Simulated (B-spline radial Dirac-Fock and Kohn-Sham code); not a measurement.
**Binding energies of U⁶⁷⁺**

System: uranium as U⁶⁷⁺, configuration 1s2 2s2 2p6 3s2 3p6 3d7; nuclear rms radius 5.8571 fm (A = 238).

Model: Dirac-Fock energy differences between relaxed states, corrected for Breit and QED terms. Program: a radial finite-basis atomic code. Correlation energy is missing from these numbers. Energies are counted from the vacuum level.

All terms are in eV, carry their sign (relaxation lowers the binding energy) and add up to the binding energy; ⟨r⟩ is the mean radius of the orbital in the initial state.

| subshell | −ε (Koopmans) | relaxation | Breit | QED | binding energy | ⟨r⟩ (bohr) |
| --- | --- | --- | --- | --- | --- | --- |
| 1s | 121239.3 | -52.84 | -478.27 | -256.58 | 120451.6 | 0.014 |
| 2s | 26600.3 | -16.97 | -60.49 | -42.99 | 26479.8 | 0.056 |
| 2p1/2 | 25823.1 | -21.43 | -98.67 | -3.63 | 25699.4 | 0.046 |
| 2p3/2 | 21957.0 | -16.82 | -52.67 | -5.86 | 21881.6 | 0.056 |
| 3s | 9890.1 | -2.52 | -14.07 | -10.93 | 9862.6 | 0.143 |
| 3p1/2 | 9555.6 | -3.19 | -22.75 | -1.40 | 9528.3 | 0.134 |
| 3p3/2 | 8587.5 | -2.32 | -11.90 | -1.86 | 8571.4 | 0.150 |
| 3d | 8001.9 | -3.24 | -8.27 | 0.21 | 7990.6 | 0.133 |

For the deepest level, K (1s), the Breit terms make up -0.397 % of the binding energy, QED -0.213 % and orbital relaxation -0.044 %.

Spin-orbit splittings: 2p 3817.7 eV, 3p 956.9 eV.

Going to the tabulated ground configuration of the next ion removes an electron from M4,5 (3d), computed at 7990.6 eV. NIST lists 7910 ± 40 eV as the ionisation energy of this species (theoretical), -80.60 eV from the computed value. Where a p, d or f shell is open in either ion the computed value averages over both j values and all terms, while the table refers to the lowest levels; that difference holds spin-orbit splitting (largest in heavy or highly charged ions), term energies where several electrons share open shells, and correlation, and it can reach 10 % or more.
